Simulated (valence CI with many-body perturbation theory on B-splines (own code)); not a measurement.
## Run record, Hs44+

Computed by configuration interaction combined with many-body perturbation theory (CI+MBPT): four valence electrons over a frozen Dirac-Fock core [Kr] 4d10 4f14, a basis of 11 s, 11 p, 10 d, 8 f, 5 g, 2 h functions for each j, with the one-electron correlation potential Σ1 (screened to all orders), the two-electron term Σ2, the three-electron term Σ3, Breit, model QED; selected single and double excitations, second order for the rest, scaled by the run's own slope (own B-spline code, finite nucleus).

Command, and the settings that its task file holds:

```sh
python run_cv.py task.json out
```

```
atom Hs  Z=108  mass_number=269  rms_radius_fm=5.9666
core [Kr] 4d10 4f14
valence 5s2 5p2
avg = 1
basis = M
breit = 1
cap = 32000
capref = 2000
cscale = 1
de = 0.0
dress = 0
eps = 2e-08
extrap = 1
h = 0.27
hh = 1
l2 = 3
lcore = 6
maxit = 60
n2 = 5
natural = 1
nlev = 150
nno = [5, 5, 5, 4, 2, 1]
nroot = 36
nsp = [6, 6, 5, 4, 3, 1]
pt2 = 1
qed = 1
rpa = 1
s1 = 1
s2 = 1
s3 = 1
screen = 1
tol = 2e-05
whole = 1
```

It took 80 s on 1 thread of Intel(R) Xeon(R) Platinum 8488C (Sapphire Rapids), with other jobs on the host.

Log. The first blocks belong to the next ion, which gives the ionisation energy. Fields: 2J, parity (1 odd), roots, reference size, generating configurations, candidates as configurations/state functions, variational space P, stored matrix elements, Davidson steps; e2 is the range of second-order energies in hartree. The first line gives the box (bohr), its intervals, the orbitals and the steps of their self-consistent field. Window is the range of levels sought, series limit the energy at which the first omitted orbital would enter, core excitation an estimate of the first excitation out of the core, left out the lowest levels not solved, and shifts from estimates the range by which levels moved from their first estimate, all in cm⁻¹.

```
rmax 6.2 intervals 59 orbitals 83 references ['5s2 5p2', '5s 5p3', '5s2 5p 5d', '5s2 5p 5f', '5s 5p2 5d'] scf 4 t 1.7
2J=1 par=1 roots 2 ref 33 generators 3 cand 4469/6640 P 1856/2749 nnz 1.4e+06 it 5
2J=1 par=1 roots 2 ref 33 generators 7 cand 5328/8363 P 2374/3582 nnz 2.3e+06 it 4
   second order: generators 12 cand 7521/11462 e2 -0.00001 -0.00000
reference levels 1328, estimated 13, window 2751377 1/cm; series limit 11275604, core excitation 3439221
2J=0 par=0 roots 2 ref 46 generators 5 cand 10916/17761 P 2617/3663 nnz 1.9e+06 it 4
2J=0 par=0 roots 2 ref 46 generators 8 cand 14259/24416 P 3354/4819 nnz 2.8e+06 it 4
   second order: generators 12 cand 25002/49297 e2 -0.00003 -0.00001
2J=2 par=0 roots 2 ref 102 generators 3 cand 9851/34936 P 2118/6400 nnz 5.1e+06 it 4
2J=2 par=0 roots 2 ref 102 generators 7 cand 21070/94009 P 4220/13311 nnz 2e+07 it 5
   second order: generators 13 cand 26301/127597 e2 -0.00004 -0.00004
2J=4 par=0 roots 2 ref 148 generators 4 cand 12809/55251 P 2069/6397 nnz 5.6e+06 it 4
2J=4 par=0 roots 2 ref 148 generators 10 cand 21156/114130 P 4064/13890 nnz 2.6e+07 it 5
   second order: generators 18 cand 28399/183596 e2 -0.00005 -0.00005
2J=4 par=1 roots 2 ref 150 generators 4 cand 14384/59629 P 1899/6394 nnz 4.9e+06 it 4
2J=4 par=1 roots 2 ref 150 generators 10 cand 22768/126064 P 4624/16954 nnz 3.2e+07 it 5
   second order: generators 15 cand 26068/164335 e2 -0.00007 -0.00005
2J=2 par=1 roots 2 ref 115 generators 3 cand 9701/29325 P 2481/6399 nnz 4.8e+06 it 4
2J=2 par=1 roots 2 ref 115 generators 11 cand 23838/108985 P 4843/14140 nnz 2.2e+07 it 5
   second order: generators 15 cand 27351/137484 e2 -0.00005 -0.00004
left out: unestimated 4106529, estimated 3284900, shifts from estimates 0 to 45
operators 7.8
```

The Davidson iterations converged.

The last digits are not significant, and no measured levels were compared; by estimate large intervals hold to a few tenths of a per cent, small ones and those within an open d or f shell to about a per cent. The list stops below the first excitations out of the core. The start configuration was taken from a lighter ion of the sequence.

```yaml
Valence_energy: -307.3352 hartree
Ionisation_energy: 1965.7 eV
Reference_configurations_for_the_orbitals: 5s2 5p2, 5s 5p3, 5s2 5p 5d, 5s2 5p 5f, 5s 5p2 5d
Radial_orbitals: 83
Box_radius: 6.22 bohr
Largest_variational_space: 16954
Lowest_levels: (5s^2 5p1/2^2) J=0 0, (5s^2 5p1/2 5p3/2) J=1 1668000, (5s^2 5p1/2 5p3/2) J=2 1694900, (5s 5p1/2^2 5p3/2) J=2 2497500, (5s 5p1/2^2 5p3/2) J=1 2587800 cm⁻¹
```

Levels are named by their leading jj configuration (3d3/2^4 stands for four electrons in 3d with j = 3/2), which in mixed levels can hold well under half, so a name can repeat and another be missing.
